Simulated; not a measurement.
Consider the redistribution: `N[SiH](S)CCl` + `FCO[SiH3]` → `N[SiH](F)CCl` + `[SiH3]OCS`.

Gas-phase electronic energies from the program, PBE0-D4/def2-TZVP geometries. CCSD(T)/CBS adds triple-zeta CCSD(T) − MP2 to the extrapolated MP2 energy (def2 sets, frozen cores). One conformer a species, not always the lowest.

```
       species  MP2/CBS(def2) energy (Eh)
`N[SiH](S)CCl`                -1242.97163
   `FCO[SiH3]`                 -505.06429
`N[SiH](F)CCl`                 -944.44582
   `[SiH3]OCS`                 -803.62365
```

**Question.** Work out ΔE.

**Answer.** ΔE = (-944.44582) + (-803.62365) − (-1242.97163) − (-505.06429) = -0.03355 Eh = -21.1 kcal/mol. CCSD(T)/CBS gives -20.3 kcal/mol.

Largest T1 diagnostic among the species: 0.012.

The D4 term adds +1.3 kcal/mol with B3LYP and +0.7 kcal/mol with PBE0; it sums over pairs of atoms, weighted by their polarisabilities, and B3LYP, whose exchange is more repulsive, gets the larger term.

B3LYP here is the variant with VWN-RPA as its local correlation; programs differ in this.

Wall-clock times of runs on species here (9 to 11 atoms): PBE0-D4/def2-TZVP relaxation (4 runs), 16 to 74 s each on 2 to 4 threads; PBE0-D4/def2-TZVP vibrational analysis (2 runs), 97 s to 2 min each on 2 threads. They ran on various Arm Neoverse and Intel Xeon processors. The hosts were shared, and the program was a development build.
